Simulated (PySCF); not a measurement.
**[RaF3(H2O)]−: from a saddle point downhill**

PySCF 2.14.0, RKS PBE0, Ra CRENBL with ECP78, F def2-SVP, O def2-SVP, H def2-SVP; non-relativistic Hamiltonian with scalar-relativistic core potentials where named; density fitting; no spin-orbit coupling. Relaxed within the symmetry of its start, the geometry (Cs) is

```xyz
7

Ra    0.1583   -0.0082    0.0082
F     1.2917    1.0840    1.8190
F    -2.2681   -0.4086    0.4086
F     1.2917   -1.8190   -1.0840
O    -2.2994    1.3605   -1.3605
H    -2.4729    1.3921   -0.4019
H    -2.4729    0.4019   -1.3921
```

and its lowest harmonic modes are -472, 50, 69, 99, 102, 122 cm⁻¹ (negative: unstable). It was moved along the lowest mode and relaxed again.

(1) Where does it end, and how much lower?

(2) How do the contacts change?

No frequency check is given for the end.

State: singlet.

Results:

(1) In C1, 0.326 eV lower, after 28 steps:
```xyz
7

Ra    0.0642    0.1169    0.2781
F     1.6140    1.0353    1.8806
F    -2.4390   -0.1625    0.7214
F     0.9149   -1.5067   -1.2638
O    -2.1806    1.1615   -1.3175
H    -2.4783    0.6293   -0.4848
H    -2.2669    0.5174   -2.0282
```

(2) 
```tsv
contact	saddle (Å)	end (Å)
Ra1–F2 (F)	2.399	2.411
Ra1–F3 (F)	2.492	2.557
Ra1–F4 (F)	2.399	2.395
Ra1–H6 (H2O)	3.009	2.704
```
Short contacts between ligands at the end: H6···F3 1.44 Å.

Cost: 3 timed runs behind this (inputs of 7 atoms) needed 2.2 to 4 min of wall time each, on 2 threads of Intel Xeon Platinum 8488C (Sapphire Rapids). The hosts were shared with other jobs.
